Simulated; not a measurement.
Born–Oppenheimer molecular dynamics of C₃H₉ClSi₂ (15 atoms, charge 0, multiplicity 1). It starts from a relaxed structure.

These are results of RKS r2SCAN-D4/STO-3G, not measurements.

- ensemble: NVE (velocity Verlet)
- time step: 0.5 fs
- steps asked: 102
- starting velocities drawn for: 700 K
- seed: 768436

First frame:

```xyz
15
Properties=species:S:1:pos:R:3
C -2.030 -0.999 1.935
C -1.286 -0.119 1.251
Cl -0.290 1.069 2.222
Si -1.115 0.041 -0.611
Si 1.007 -0.351 -1.285
C 2.197 0.954 -0.653
H -2.642 -1.732 1.397
H -2.069 -1.029 3.030
H -1.556 1.374 -0.968
H -2.052 -0.912 -1.169
H 1.428 -1.657 -0.823
H 1.039 -0.372 -2.733
H 2.177 1.012 0.441
H 1.945 1.946 -1.044
H 3.225 0.725 -0.960
```

(1) What does the run give?

(2) What happens to the structure?

(3) How do temperature and energy run in time?

## Answers

(1) All steps were run.

| Item | Value |
| --- | --- |
| steps done | 102 |
| time covered | 51 fs |
| mean temperature over the second half | 344 K |
| spread of the potential energy over the second half | 9.8 meV per atom |
| mean potential energy of the second half above the start | 40.2 meV per atom |

The conserved energy stayed within 0.52 meV per atom of its start (net change 0.15 meV per atom), so the integration is sound. The temperature averaged 0.49 of the 700 K drawn at the start: a run that starts near a minimum puts about half its kinetic energy into the potential. A run of 0.051 ps of so small a system gives no equilibrium averages. Limits of this set-up: minimal basis.

(2) The same pairs are bonded in the first frame and the last. Pairs count as bonded within 1.25 times the sum of covalent radii (0.12 Å more for H–H). Another seed would give other details.

(3) 
```tsv
time (fs)	T (K)	potential energy less start (eV)	conserved less start (meV/atom)
0.0	700	0.000	0.00
1.5	548	0.259	0.25
3.0	370	0.563	0.52
4.5	424	0.466	0.20
6.0	421	0.471	0.14
7.5	276	0.718	0.38
9.0	212	0.826	0.39
10.5	264	0.738	0.32
12.0	350	0.592	0.22
13.5	356	0.581	0.18
15.0	283	0.707	0.41
16.5	355	0.585	0.36
18.0	522	0.301	0.10
19.5	501	0.337	0.14
21.0	327	0.632	0.40
22.5	280	0.712	0.46
24.0	418	0.477	0.20
25.5	463	0.400	0.06
27.0	304	0.672	0.39
28.5	271	0.727	0.43
30.0	407	0.494	0.12
31.5	409	0.492	0.20
33.0	313	0.656	0.37
34.5	296	0.685	0.37
36.0	380	0.543	0.33
37.5	498	0.341	0.15
39.0	462	0.401	0.12
40.5	290	0.697	0.47
42.0	317	0.649	0.35
43.5	437	0.443	0.08
45.0	354	0.584	0.20
46.5	182	0.877	0.46
48.0	189	0.864	0.40
49.5	317	0.646	0.18
51.0	331	0.623	0.15
```

Time of the run: 13 min on 1 thread of Arm Neoverse V1, with other jobs on the host, peak memory 0.14 GiB.
